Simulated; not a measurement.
## Br⁻ ··· OCS

The pair of Br⁻ (SMILES [Br-], atom 1) and OCS (SMILES O=C=S, atoms 2–4), both closed shells, in one local arrangement (a lower one may exist), relaxed at PBE0-D4/def2-TZVPD:

Br1  (-0.060, 0.299, -2.557)
O2  (0.255, -1.344, 0.623)
C3  (0.043, -0.224, 0.784)
S4  (-0.239, 1.269, 1.150)
(Å)

Basis: def2-TZVPPD, with def2-QZVPPD for the basis limit; cores frozen in the correlated methods. Filled d shells of the heavier atoms are correlated. The def2 sets are not built for correlating such inner shells, so the correlated values are less sure here. B3LYP uses VWN-RPA correlation. Extrapolation: Hartree–Fock as exp(−7.88 √X), correlation as X^−2.97. Interaction energies count from these two fragments, frozen as in the pair, with the counterpoise correction; negative means bound.

(1) What is the interaction energy by CCSD(T) at an estimated basis limit (MP2 extrapolated from triple and quadruple zeta, plus CCSD(T) − MP2 in triple zeta)? (To be estimated.)

(2) Which atoms make the shortest contact between the fragments?

T1 diagnostic: at most 0.021.

Results:

(1) The calculation gives: -20.1 kJ/mol. Hartree–Fock alone gives -8.3 kJ/mol at the basis limit. It counts from the two fragments frozen as in the pair.

The same quantity by other methods in triple zeta, and each one's difference from that estimate:
```json
{"method": "PBE-D4", "E_int (kJ/mol)": "-21.3", "difference": "-1.2"}
{"method": "revPBE-D4", "E_int (kJ/mol)": "-20.1", "difference": "0.0"}
{"method": "BLYP-D4", "E_int (kJ/mol)": "-19.8", "difference": "0.3"}
{"method": "r2SCAN-D4", "E_int (kJ/mol)": "-19.9", "difference": "0.2"}
{"method": "B97M-V", "E_int (kJ/mol)": "-19.6", "difference": "0.5"}
{"method": "PBE0-D4", "E_int (kJ/mol)": "-20.2", "difference": "-0.1"}
{"method": "B3LYP-D4", "E_int (kJ/mol)": "-19.8", "difference": "0.2"}
{"method": "HSE06-D4", "E_int (kJ/mol)": "-20.3", "difference": "-0.2"}
{"method": "wB97X-V", "E_int (kJ/mol)": "-19.7", "difference": "0.4"}
{"method": "wB97M-V", "E_int (kJ/mol)": "-20.1", "difference": "0.0"}
{"method": "B2PLYP", "E_int (kJ/mol)": "-13.8", "difference": "6.3"}
{"method": "HF", "E_int (kJ/mol)": "-8.1", "difference": "11.9"}
{"method": "MP2", "E_int (kJ/mol)": "-18.0", "difference": "2.1"}
{"method": "CCSD", "E_int (kJ/mol)": "-15.1", "difference": "5.0"}
{"method": "CCSD(T)", "E_int (kJ/mol)": "-16.5", "difference": "3.6"}
```
Differences are method less estimate.

(2) Br1 and C3, 3.38 Å apart.

Energy to bend the free fragments (PBE0-D4 minima) into their shapes in the pair, CCSD(T)/def2-TZVPPD: OCS 1.7 kJ/mol. This must be added to the interaction energy to get the binding energy from relaxed fragments.

Basis-set superposition shift (counterpoise-corrected less uncorrected): CCSD(T) 3.5; MP2 3.3; HF 0.3; PBE0-D4 0.3; wB97M-V 0.3 kJ/mol.

For scale, one of the runs: CCSD(T)/def2-TZVPPD, 185 basis functions, launched by `dft run in.yaml --threads 4 --pin off --events-out ev --progress --plain --max-ram 9574MiB`. Hardware: 4 CPU threads of an Arm Neoverse V2, shared host. Wall time 21 s; peak host memory 1.3 GiB.
